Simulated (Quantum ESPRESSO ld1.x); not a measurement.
Cf47+, 51 electrons, occupied as [Kr] 4d10 4f5 (the NIST ground configuration). Calculated with ld1.x of Quantum ESPRESSO 7.5: scalar-relativistic Kohn-Sham, revPBE, spin-unpolarised, spherical densities, point nucleus.

X-ray form factor f0, the Fourier transform of the density (f0(0) = 51):

sin(theta)/lambda (1/angstrom)  f0 (electrons)
0.05                                    50.952
0.1                                     50.807
0.15                                    50.568
0.2                                     50.236
0.25                                    49.813
0.3                                     49.304
0.4                                     48.043
0.5                                     46.492
0.6                                     44.700
0.8                                     40.601
1                                       36.177
1.25                                    30.781
1.5                                     26.033
2                                       19.292

Time and hardware: the run behind this took 0.87 s (wall time) on one thread of Intel Xeon at 2.6 GHz. The host was shared with other jobs.
